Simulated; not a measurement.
The numbers below are computed, except where a source is named.
Question: These are the eigenvalues of the occupied orbitals of an atom or ion with whole-number occupations (eV). Code: a radial shooting solver on a logarithmic mesh with Libxc functionals. Model: Dirac Kohn-Sham, PBE, spin-unpolarised, spherical densities, finite nucleus; Fermi nuclear charge, rms radius of each element as measured or else 0.836 A^(1/3) + 0.57 fm.

| orbital | eigenvalue |
|---|---|
| 1s1/2 | -128371.1 |
| 2s1/2 | -24381.44 |
| 2p1/2 | -23575.89 |
| 2p3/2 | -18836.80 |
| 3s1/2 | -6247.756 |
| 3p1/2 | -5873.554 |
| 3p3/2 | -4769.436 |
| 3d3/2 | -4174.257 |
| 3d5/2 | -3955.761 |
| 4s1/2 | -1640.177 |
| 4p1/2 | -1467.897 |
| 4p3/2 | -1173.888 |
| 4d3/2 | -899.3617 |
| 4d5/2 | -846.0780 |
| 4f5/2 | -484.6100 |
| 4f7/2 | -470.2247 |
| 5s1/2 | -380.2192 |
| 5p1/2 | -310.9280 |
| 5p3/2 | -237.8381 |
| 5d3/2 | -135.9827 |
| 5d5/2 | -125.0986 |
| 6s1/2 | -66.0465 |
| 6p1/2 | -45.8631 |
| 6p3/2 | -34.4616 |
| 5f5/2 | -17.4407 |
| 5f7/2 | -16.1233 |

Which element is it, and in what charge state? The configuration may be excited. Open shells, if any, are shared by 2j + 1.

Answer: Z = 96, curium, charge +2: Cm2+ in [Rn] 5f8. The list shows which subshells hold electrons but not how many an open one holds; the 1s level, -4717.6 hartree, gives Z - s = 97.1 by -(Z - s)^2/2, which with screening and relativity narrows Z to a few neighbours, and the depths of the outer levels then fix element, charge and occupations together.

Timing: the calculation behind this took 0.26 s on one thread (processor not recorded).
